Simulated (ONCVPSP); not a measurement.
Hardness and transferability of assorted potentials

Generated with ld1.x 7.5 (TM, RRKJ, ultrasoft, PAW), atompaw 4.2 or ONCVPSP 4.0.1. The cutoff is in Ry: for ld1.x and atompaw files where the sum of valence levels is converged to 10 mRy in a Bessel basis, for ONCV files where the hardest occupied wave has 1 mHa per electron of residual kinetic energy. The error is the largest all-electron minus pseudo excitation energy over each file’s own four to seven test configurations (ionisations up to +4, promotions, holes and added fractions of an electron), all of which were solved. The labels leave out finer settings (local radius, basis sizes, second energies), which also bear on the numbers. Spin-polarised tests are not counted. The rows are a selection from randomly drawn settings: files with unsolved tests, undetermined cutoffs or missed reference levels are left out.

A true bound ghost makes a file unfit for plane-wave use even where its test errors are small: the radial tests pick states by their node count and pass the ghost by.

| element | potential | cutoff (Ry) | largest error (meV) | bound ghosts |
| --- | --- | --- | --- | --- |
| Cr | ONCV, PBE, scalar-relativistic, rc 0.85/1.15/1.90 (spd), local smoothed, core correction no, reference 3s2 3p6 3d4.5, qcut 6/12/8.3, projectors 2/2/1 | 321 | +25 | none |
| Mn | ONCV, PBE, scalar-relativistic, rc 2.92/1.00/1.55 (spd), local smoothed, core correction yes, reference 3p6 3d5 4s2, qcut 2.4/7.7/10.3, projectors 2/2/3 | 82 | -56 | s |
| Mn | ONCV, revPBE, scalar-relativistic, rc 1.40/1.35/1.10 (spd), local smoothed, core correction yes, reference 3s2 3p6 3d5 4s1 4p1, qcut 10.8/8.1/15.9, projectors 2/3/2 | 163 | -0.7 | none |
| Co | ONCV, PBE, scalar-relativistic, rc 1.25/1.15/0.90 (spd), local smoothed, core correction no, reference 3s2 3p6 3d7 4s2, qcut 9.6/14.6/17.4, projectors 2/2/3 | 217 | -5.9 | none |
| Mo | ONCV, LDA (Perdew-Wang 92), scalar-relativistic, rc 2.10/1.60/2.40 (spd), local smoothed, core correction no, reference 4s2 4p6 4d5.5 5s0.5, qcut 6.3/10.3/7, projectors 2/2/1 | 57 | +1.0 | none |
| Gd | ONCV, LDA (Perdew-Zunger), non-relativistic, rc 2.35/2.30/3.35/0.95 (spdf), local smoothed, core correction yes, reference 4f7 5s2 5p6 5d1 6s1.5 6p0.5, qcut 5.3/6.5/4.1/19.3, projectors 2/2/1/1 | 291 | -3.5 | s |
| Ta | ONCV, LDA (Perdew-Wang 92), scalar-relativistic, rc 2.10/1.80/1.65 (spd), local smoothed, core correction yes, reference 5s2 5p6 5d3 6s2, qcut 4.6/6.5/6.4, projectors 2/2/2 | 26 | -33 | none |
| Pa | ONCV, PBE, scalar-relativistic, rc 2.70/2.60/4.00/1.65 (spdf), local smoothed, core correction yes, reference 5f2 6s2 6p6 6d1 7s1.5, qcut 4.7/6.4/3.2/11.1, projectors 2/3/1/2 | 84 | -29 | none |

Question: Fill in the row for Cu: ONCV, LDA (Perdew-Wang 92), scalar-relativistic, rc 1.15/0.75/0.70 (spd), local d, core correction no, reference 3s2 3p6 3d9 4s2, qcut 10.7/10.6/19.5, projectors 2/2/0.

Answer: cutoff 323 Ry, largest error -13 meV, bound ghosts: none.

Time and hardware: 9 timed runs behind this needed 3 to 7.3 s of wall time each (median 4.9 s), on one thread (processor not recorded).
